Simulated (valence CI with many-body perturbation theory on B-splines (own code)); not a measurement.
## Which ion has this spectrum?

A relativistic CI+MBPT calculation for an atom or ion with 51 electrons gives these levels (eV):

```
   J  Parity       E      g
 5/2     odd   0.000   0.63
 7/2     odd   6.214   0.92
 5/2     odd   7.678   0.95
 3/2     odd   8.309   0.88
 1/2     odd   9.293  -0.30
 9/2     odd   9.845   1.04
15/2     odd  11.123   1.01
11/2     odd  11.601   1.06
 7/2     odd  11.994   1.20
13/2     odd  12.394   1.05
 9/2     odd  14.318   1.20
 5/2     odd  15.825   1.24
11/2     odd  16.493   1.20
 9/2     odd  17.124   0.97
```

The energies are calculated, and their last digits are not significant.

Which is it?
A. Ra37+
B. Fr36+
C. At34+
D. Th39+

B. Fr36+, ground level (4f5/2^5) J=5/2.

Run time: the run behind this needed 6.7 min of wall time on one thread of Intel Xeon at 2.3 GHz. The host was shared with other jobs.
